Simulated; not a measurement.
`[CH3][Al]([F])[CH2][SiH3]` + `O=CO` → `O=CO[SiH3]` + `[CH3][Al]([CH3])[F]`  (ligand exchange at the Si–C bond)

Program: an electronic-structure code. Geometries: PBE0-D4/def2-TZVP. ΔE: electronic, gas phase. CCSD(T)/CBS adds triple-zeta CCSD(T) − MP2 to the extrapolated MP2 energy (def2 sets, frozen cores). This one scheme is used for every species. Functionals use def2-TZVPP. B3LYP here is the variant with VWN-RPA as its local correlation; programs differ in this. Each species was taken in one conformer, which may not be the lowest.

```tsv
level	ΔE (kcal/mol)	difference from CCSD(T)/CBS
PBE-D4	-13.4	3.1
r2SCAN-D4	-15.7	0.8
B3LYP-D4	-16.8	-0.3
ωB97X-V	-16.3	0.2
ωB97M-V	-16.2	0.3
B2PLYP	-17.5	-1.0
PBE0	-14.3	2.2
B3LYP	-17.4	-0.9
HF/def2-TZVPP	-20.0	-3.5
MP2/def2-TZVPP	-16.6	-0.1
SCS-MP2/def2-TZVPP	-17.5	-1.0
CCSD(T)/def2-TZVPP	-16.3	0.2
HF/def2-QZVPP	-20.3	-3.8
SCS-MP2/def2-QZVPP	-17.7	-1.2
HF/CBS(def2)	-20.3	-3.8
CCSD/CBS(def2)	-17.0	-0.5
CCSD(T)/CBS	-16.5	0
```

Largest T1 diagnostic among the species: 0.016.

In def2-TZVPP, CCSD(T) changes the Hartree–Fock value by +3.6 kcal/mol (the triples alone add +0.5 kcal/mol) and MP2 changes it by +3.4 kcal/mol.

CCSD(T)/CBS has its own doubt, a few kJ/mol and more with outer-core shells, so smaller differences from it don't rank the levels.

Wall times of runs on species here (5 to 13 atoms): PBE-D4/def2-TZVPP single point (4 runs), 1.4 to 5 s each on 2 to 4 threads; CCSD(T)/def2-QZVPP single point, 8 min on 2 threads. They ran on various AMD EPYC and Arm Neoverse processors (where recorded). Some hosts were shared with other jobs. The program was a development build.
